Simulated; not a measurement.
Harmonic frequencies (cm⁻¹) at PBE0-D4/def2-TZVP from the program: 181, 213, 269, 386, 459, 590, 661, 699, 777, 858, 948, 954, 1062, 1087, 1207, 1218, 1220, 1275, 1405, 1483, 1758, 3081, 3140, 3261.

Q: Which molecule is it?
A. `FC(F)(F)C1(F)OC1(F)F`
B. `FC1=CCC1(F)F`
C. `FC1=CC(F)(F)C1`
D. `FC1C=CC1(F)F`

A: B.

Wall times of runs on species here: PBE0-D4/def2-TZVP vibrational analysis (4 runs), 85 s to 2.9 min each. They ran on 3 to 4 threads of Arm Neoverse V1 or Intel Xeon 6975P-C (where recorded), plus one NVIDIA H100 GPU for one of the runs. Some shared hosts and GPUs; development build.
